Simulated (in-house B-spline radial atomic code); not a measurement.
Orbital energies and mean radii along the 32-electron series, configuration 1s2 2s2 2p6 3s2 3p6 3d10 4s2 4p1/2(2). The effective charge is n√(-2ε), a non-relativistic measure. Computed with a B-spline radial code for spherical atoms: Dirac-Hartree-Fock, jj configuration that fills j = l - 1/2 first, finite nuclei.

```csv
ion,Z,energy of 3s1/2 (Eh),mean radius of 3s1/2 (bohr),energy of 3p1/2 (Eh),mean radius of 3p1/2 (bohr),effective charge of 3s1/2
Hf40+,72,-161.7,0.20439,-153.27,0.19426,53.95
Ta41+,73,-168.46,0.20058,-159.84,0.1905,55.066
W42+,74,-175.38,0.19688,-166.56,0.18686,56.185
Re43+,75,-182.46,0.19328,-173.44,0.18332,57.309
Os44+,76,-189.71,0.18979,-180.49,0.17988,58.437
Ir45+,77,-197.13,0.18639,-187.71,0.17654,59.568
Pt46+,78,-204.72,0.18308,-195.09,0.1733,60.705
Au47+,79,-212.49,0.17987,-202.65,0.17014,61.845
Hg48+,80,-220.43,0.17673,-210.38,0.16707,62.991
Tl49+,81,-228.56,0.17368,-218.29,0.16408,64.141
Pb50+,82,-236.86,0.1707,-226.38,0.16116,65.296
Bi51+,83,-245.36,0.1678,-234.65,0.15832,66.456
Po52+,84,-254.04,0.16496,-243.11,0.15555,67.622
At53+,85,-262.92,0.16219,-251.77,0.15284,68.793
Rn54+,86,-271.98,0.15949,-260.61,0.1502,69.969
Fr55+,87,-281.25,0.15685,-269.65,0.14762,71.152
Ra56+,88,-290.73,0.15427,-278.89,0.1451,72.34
Ac57+,89,-300.41,0.15175,-288.34,0.14264,73.535
Th58+,90,-310.3,0.14928,-298,0.14022,74.736
Pa59+,91,-320.42,0.14686,-307.87,0.13786,75.945
```

Task: How does the screening of 3s1/2 change?

Result: Z less the effective charge goes from 18.05 at Z = 72 to 15.06 at Z = 91; as the effective charge is taken from the energy by the non-relativistic formula, relativistic binding enters this too.

Run times: 20 timed runs behind this needed 0.3 to 0.98 s of wall time each (median 0.45 s), on one thread (processor not recorded).
